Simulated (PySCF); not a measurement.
**Structure elucidation problem**

An unknown has the formula C8H11FSi. Its calculated NMR data are:

1H NMR (400 MHz, computed): δ 2.11 (s, 3H), 1.89 (s, 1H), 1.25 (m, 1H), 1.19 (m, 3H), 1.06 (d, 3H).

13C{1H} NMR (computed): δ 113.1, 101.2, 88.1, 82.0, 22.5, 18.1, 17.6, 5.7.

No solvent, one conformer, rapidly exchanging positions averaged, relativity neglected. GFN2-xTB structure; NMR shieldings at PBE0/pcSseg-1/GIAO; PySCF 2.14.

δ = σ(ref) − σ, references computed at the same level: TMS for 1H (σ = 31.72 ppm), 13C (σ = 186.93 ppm).

Q: Which of these isomers gave the spectra?
A. C#C[Si@](F)(C#CC)C(C)C
B. F[C@@H]1CC[C@H]1C1=CC=C[SiH2]1
C. C=C[C@@H]1C=C([SiH2]F)C=CC1
D. CC#C[C@@H](C)[Si@H](F)C#CC

A: A. 

- Rings plus π bonds: 4 (no ring in the answer).
- 8 carbon signals for 8 carbons: no two carbons are equivalent.
- Carbon types of the structure: 3 × C, 2 × CH, 3 × CH3, which accounts for all hydrogens.
- δC 113.1, 88.1, 82.0: alkyne carbon.
- δC 101.2: terminal alkyne carbon; the triple bond shields along its axis, which puts it between sp3 and sp2 carbons.
- δC 18.1, 17.6: methyl carbon; aliphatic region, no heteroatom directly attached.
- δC 5.7: propargylic methyl carbon; saturated and bonded to C and H only.
- δH 1.89: hydrogen on a terminal alkyne carbon; it lies on the axis of the triple bond, in its shielding cone.

The others: F[C@@H]1CC[C@H]1C1=CC=C[SiH2]1 would give 11 signals for carbon-bound and other non-exchanging H, not 5; CC#C[C@@H](C)[Si@H](F)C#CC has carbons computed at 113.0, 84.6, 84.2, 83.6, 18.0, 17.7, 5.7, 4.9, with a different DEPT pattern; C=C[C@@H]1C=C([SiH2]F)C=CC1 would give 11 signals for carbon-bound and other non-exchanging H, not 5.

Splittings by 19F in the carbon and heteronuclear signals aren't shown, as no couplings were computed. Shifts are as computed. Against solution values, carbons near 30 ppm lie about +3 ppm off and those near 130 ppm about +5 ppm. Of 1309 compounds with measured shifts, 239 miss one by over three times the rms of a fit or turn the order of signals round; such compounds aren't used in these exercises. Multiplicities follow the n + 1 count of equivalent neighbours, as no J values were calculated; m marks all less simple cases, F and P coupling included.

Cost: 4 timed runs behind this (PBE0/pcSseg-1 NMR shielding; inputs of 21 atoms) needed 40 s to 1.7 min of wall time each, on one thread of Arm Neoverse N1 or Arm Neoverse V2. The hosts were shared with other jobs, which can slow a run.
